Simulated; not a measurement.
Q: Og I, 118 electrons, occupied as [Rn] 5f14 6d10 7s2 7p6 (a chosen configuration; the ground configuration is not known). Method: Dirac Kohn-Sham, PBE, spin-unpolarised, spherical densities, point nucleus; computed with a radial shooting solver on a logarithmic mesh with Libxc functionals. Some entries of the table are withheld. Estimate them.

orbital  occ.  eigenvalue (eV)  <1/r> (bohr^-1)
1s1/2       2        -224864.3              (1)
2s1/2       2        -47047.27            62.84
2p1/2       2        -45554.23            62.09
2p3/2       4        -30593.27            30.62
3s1/2       2        -12756.88            21.23
3p1/2       2        -12118.40            20.94
3p3/2       4        -8459.321            12.57
3d3/2       4        -7627.125            12.47
3d5/2       6        -7058.229            11.44
4s1/2       2        -3754.488            8.821
4p1/2       2        -3455.805            8.632
4p3/2       4        -2394.119            5.819
4d3/2       4        -1984.112            5.651
4d5/2       6        -1826.528            5.279
4f5/2       6        -1290.963            5.074
4f7/2       8        -1243.810            4.936
5s1/2       2        -1038.608            4.040
5p1/2       2              (2)            3.896
5p3/2       4              (3)            2.816
5d3/2       4        -411.7957            2.621
5d5/2       6        -369.7637            2.467
6s1/2       2        -222.6657            1.838
6p1/2       2        -171.8039            1.714
5f5/2       6        -156.5572            2.137
5f7/2       8        -146.7896            2.081
6p3/2       4         -96.2691            1.261
6d3/2       4         -38.9549            1.036
6d5/2       6         -32.0337           0.9657
7s1/2       2         -27.7862           0.7447
7p1/2       2         -14.7337           0.6298
7p3/2       4          -5.4638           0.4234

A: 
(1) 1s1/2 <1/r> (bohr^-1): 229.7
(2) 5p1/2 eigenvalue (eV): -905.3658
(3) 5p3/2 eigenvalue (eV): -589.4248

The calculation behind this took 0.21 s of wall time on one thread (processor not recorded).
